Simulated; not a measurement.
Cost and result up the ladder for InH2(NMe2) (C₂H₈InN) (12 atoms). Charge 0, multiplicity 1. Geometry: B3LYP-D4/def2-SVP.

| atom | x (Å) | y (Å) | z (Å) |
| --- | --- | --- | --- |
| In1 | -1.623 | -1.008 | -0.793 |
| H2 | -1.330 | -1.678 | -2.354 |
| H3 | -3.008 | -1.013 | 0.235 |
| N4 | -0.011 | -0.015 | -0.004 |
| C5 | -0.029 | 0.634 | 1.288 |
| C6 | 1.253 | 0.125 | -0.690 |
| H7 | 0.754 | 0.232 | 1.966 |
| H8 | -1.001 | 0.498 | 1.788 |
| H9 | 0.155 | 1.727 | 1.209 |
| H10 | 1.237 | -0.390 | -1.664 |
| H11 | 1.510 | 1.189 | -0.880 |
| H12 | 2.094 | -0.301 | -0.102 |

The program on 4 threads of Arm Neoverse V2 on a shared host. Times are rough, and most runs start from the orbitals of an earlier one. ωB97M-V/def2-TZVP serves as the yardstick here, not as an exact answer. Differences are given only for rows in sets of like size (and for xTB, whose basis is part of the method), since another set adds its own error. Binding counts from free atoms at the same level (In doublet, H doublet, N quartet, C triplet; other spins of the atoms weren't run), without zero-point energy or a counterpoise term.

In the def2 sets In takes a core potential; there is no spin–orbit coupling. B3LYP takes the VWN-RPA correlation. Correlated methods freeze 7 core orbitals; core or outer-core shells of In are correlated, in sets that lack core-valence functions.

Correlated methods converge slowly with the basis.

```json
{"level": "B3LYP-D4/def2-TZVP", "functions": "191", "binding energy per atom (eV)": "3.38", "difference from ωB97M-V/def2-TZVP (eV)": "-0.01"}
{"level": "CAM-B3LYP-D4/def2-TZVP", "functions": "191", "binding energy per atom (eV)": "3.40", "difference from ωB97M-V/def2-TZVP (eV)": "0.01"}
{"level": "r2SCAN-D4/def2-TZVP (with forces)", "functions": "191", "binding energy per atom (eV)": "3.37", "difference from ωB97M-V/def2-TZVP (eV)": "-0.02"}
{"level": "PBE-D4/def2-TZVP", "functions": "191", "binding energy per atom (eV)": "3.43", "difference from ωB97M-V/def2-TZVP (eV)": "0.04"}
{"level": "LDA (SPW92)/def2-TZVP", "functions": "191", "binding energy per atom (eV)": "3.86", "difference from ωB97M-V/def2-TZVP (eV)": "0.47"}
{"level": "r2SCAN0-D4/def2-TZVP", "functions": "191", "binding energy per atom (eV)": "3.33", "difference from ωB97M-V/def2-TZVP (eV)": "-0.06"}
{"level": "r2SCANh-D4/def2-TZVP", "functions": "191", "binding energy per atom (eV)": "3.36", "difference from ωB97M-V/def2-TZVP (eV)": "-0.03"}
{"level": "r2SCAN-D4/def2-TZVPD", "functions": "239", "binding energy per atom (eV)": "3.37", "difference from ωB97M-V/def2-TZVP (eV)": "-0.01"}
{"level": "PBE0-D4/def2-TZVP", "functions": "191", "binding energy per atom (eV)": "3.38", "difference from ωB97M-V/def2-TZVP (eV)": "-0.01"}
{"level": "CCSD(T)/def2-TZVP", "functions": "191", "binding energy per atom (eV)": "3.25", "difference from ωB97M-V/def2-TZVP (eV)": "-0.13"}
{"level": "PBE0-D4/def2-SVP", "functions": "108", "binding energy per atom (eV)": "3.40", "difference from ωB97M-V/def2-TZVP (eV)": "–"}
{"level": "PBE-D4/def2-TZVPD", "functions": "239", "binding energy per atom (eV)": "3.43", "difference from ωB97M-V/def2-TZVP (eV)": "0.04"}
{"level": "ωB97M-V/def2-TZVP", "functions": "191", "binding energy per atom (eV)": "3.39", "difference from ωB97M-V/def2-TZVP (eV)": "0.00"}
{"level": "PBE0-D4/def2-TZVPD", "functions": "239", "binding energy per atom (eV)": "3.38", "difference from ωB97M-V/def2-TZVP (eV)": "-0.01"}
```

(1) Estimate how long each takes.

Results:

(1) LDA (SPW92)/def2-TZVP 1.1 s; PBE0-D4/def2-SVP 1.2 s; PBE-D4/def2-TZVP 1.8 s; PBE0-D4/def2-TZVP 2.5 s; B3LYP-D4/def2-TZVP 2.5 s; CAM-B3LYP-D4/def2-TZVP 2.7 s; PBE-D4/def2-TZVPD 2.8 s; PBE0-D4/def2-TZVPD 3.5 s; r2SCANh-D4/def2-TZVP 4 s; r2SCAN0-D4/def2-TZVP 4 s; r2SCAN-D4/def2-TZVP (with forces) 4.3 s; r2SCAN-D4/def2-TZVPD 5.5 s; ωB97M-V/def2-TZVP 8 s; CCSD(T)/def2-TZVP 77 s. On shared hardware such times vary by a factor of up to 3.
